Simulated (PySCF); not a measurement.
# Electron correlation in Fm⁶⁴⁺ (fermium, charge +64)

Starting occupation: [Kr]. Calculation: PySCF 2.14, in an even-tempered Gaussian basis (18 s from 5.2 bohr⁻², ratio 2.6; 16 p from 6.7 bohr⁻², ratio 2.6; 11 d from 6.7 bohr⁻², ratio 2.6; 5 f from 6.9 bohr⁻², ratio 2.8); X2C-1e with screened-nucleus spin-orbit coupling, Gaussian nucleus. Frozen: [Ar] 3d10; 8 electrons correlated; the 112 highest virtual spinors left out.

MP2 pair energies summed by pair of shells (mhartree):

| pair | energy | share (%) |
| --- | --- | --- |
| 4p3/2-4p3/2 | -142.63 | 42.7 |
| 4p1/2-4p3/2 | -105.11 | 31.5 |
| 4p3/2-4s1/2 | -32.42 | 9.7 |
| 4p1/2-4p1/2 | -25.83 | 7.7 |
| 4p1/2-4s1/2 | -16.46 | 4.9 |
| 4s1/2-4s1/2 | -11.24 | 3.4 |

Total MP2 correlation energy: -333.68 mhartree.

The virtual space was cut to 74 spinors, which keep -329.17 of the -333.68 mhartree of MP2 correlation.

```csv
level,correlation energy (mhartree)
CCSD,-346.22
(T),-1.25
CCSD(T),-347.47
```

Diagnostics: T1 = 7.6e-05, largest double amplitude 0.027.

Cost of the coupled-cluster step: 61 s of wall time on 1 thread of Neoverse-V2 (shared host), for 8 occupied and 74 virtual spinors.

At this charge the one-electron X2C treatment keeps the bare 1/r₁₂, with no two-electron picture change or Breit term. The effect here is smaller than on the frozen 1s shell.
